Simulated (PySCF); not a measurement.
# Exercise with solution: dipole moment from atomic charges

hydrogen selenide (H2Se), SMILES [SeH2]. Atoms are numbered in the order given.

```xyz
3

Se     0.0000     0.0000     0.0566
H      0.0000    -1.0493    -0.9621
H      0.0000     1.0493    -0.9621
```

Geometry optimised at ωB97X-D3(BJ)/def2-TZVPD.

Charges (e) from PySCF with M06-2X/def2-TZVPD:

| atom | ESP fit | IAO |
|---|---|---|
| Se1 | -0.232 | -0.113 |
| H2 | 0.116 | 0.056 |
| H3 | 0.116 | 0.056 |

The dipole moment of the full density is 0.75 D.

Question: What dipole moment does each set of point charges give, and which comes closer to that of the density?

Answer: 
μ = Σ q r, and 1 e Å = 4.8032 D.
ESP fit: Σ q r = (0.000, 0.000, -0.236) e Å, |μ| = 1.14 D.
IAO: Σ q r = (0.000, 0.000, -0.114) e Å, |μ| = 0.55 D.
IAO comes closer in size. Point charges leave out the atoms' own dipoles (lone pairs, polarised bonds); a fit to the potential can make up for them only in part. Here, with charges on the three nuclei alone, it overshoots the dipole, while the IAO charges fall short of it.
